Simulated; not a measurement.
The gradient vanishes at this geometry of RuH3.

```xyz
4

Ru     0.0744    -0.1325    -0.0030
H      1.7202     0.2345    -0.0091
H     -0.6892     1.2346     0.0307
H     -1.1055    -1.3365    -0.0186
```
Charge 0, spin multiplicity 4.

Q: A frequency calculation with B3LYP (VWN5)/def2-TZVP with def2 ECPs, unrestricted follows. What does it show?

A: Minimum. Modes (cm⁻¹): 78, 206, 845, 1628, 1860, 2113. At this level the state lies 1.00 eV above the end found at multiplicity 2. At this point <S²> = 3.76. Spin–orbit coupling is left out, which matters for heavy atoms.
